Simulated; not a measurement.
Trial structure: C3H10Si (intended: SMILES CC[SiH2]C), torsions set: C1-C2-Si3-C4 = 120 deg, H5-C1-C2-Si3 = 0 deg, C2-Si3-C4-H12 = 180 deg.

```xyz
14

C      0.1895    -0.5118    -1.9470
C     -0.4032    -0.8167    -0.5774
Si     0.6074    -0.0293     0.7914
C     -0.4468     1.1625     1.7690
H      1.0974     0.1155    -1.8253
H     -0.5413     0.0445    -2.5712
H      0.4761    -1.4528    -2.4633
H     -1.4392    -0.4207    -0.5267
H     -0.4319    -1.9152    -0.4185
H      1.1285    -1.0741     1.6851
H      1.7325     0.7050     0.1945
H      0.1633     1.6204     2.5744
H     -1.3011     0.6154     2.2176
H     -0.8312     1.9573     1.0976
```
Charge 0, spin multiplicity 1.

Does this structure survive relaxation with PBE0/def2-TZVP, restricted as run, and what comes out?

After 24 energy evaluations the energy has fallen by 7.38 kcal/mol and the intended bonds are there. The end point (Cs): minimum. The set torsions now read 180, -60, 180°.

Final geometry:
Bonds (Å): C1–C2 1.526, C1–H5 1.093, C1–H6 1.093, C1–H7 1.093, C2–Si3 1.879, C2–H8 1.096, C2–H9 1.096, Si3–C4 1.873, Si3–H10 1.493, Si3–H11 1.493, C4–H12 1.092, C4–H13 1.093, C4–H14 1.093; angles (°): C2–C1–H5 111.4, C2–C1–H6 111.7, C2–C1–H7 111.4, H5–C1–H6 107.4, H5–C1–H7 107.2, H6–C1–H7 107.4, C1–C2–Si3 113.9, C1–C2–H8 110.3, C1–C2–H9 110.3, Si3–C2–H8 108.1, Si3–C2–H9 108.1, H8–C2–H9 105.9, C2–Si3–C4 112.0, C2–Si3–H10 109.1, C2–Si3–H11 109.1, C4–Si3–H10 109.6, C4–Si3–H11 109.6, H10–Si3–H11 107.1, Si3–C4–H12 110.9, Si3–C4–H13 111.0, Si3–C4–H14 111.0, H12–C4–H13 107.9, H12–C4–H14 107.9, H13–C4–H14 108.0.

On the way the run lingered on a plateau 4.43 kcal/mol above its end. Bonds are judged by distance (1.2 times the sum of covalent radii, 1.32 for bridging hydrogen, 1.5 where pieces are held stiffly; atoms across a flat four-ring of two O, N, S or halogen bridges, and doubly bridged s-block atoms, are not joined).
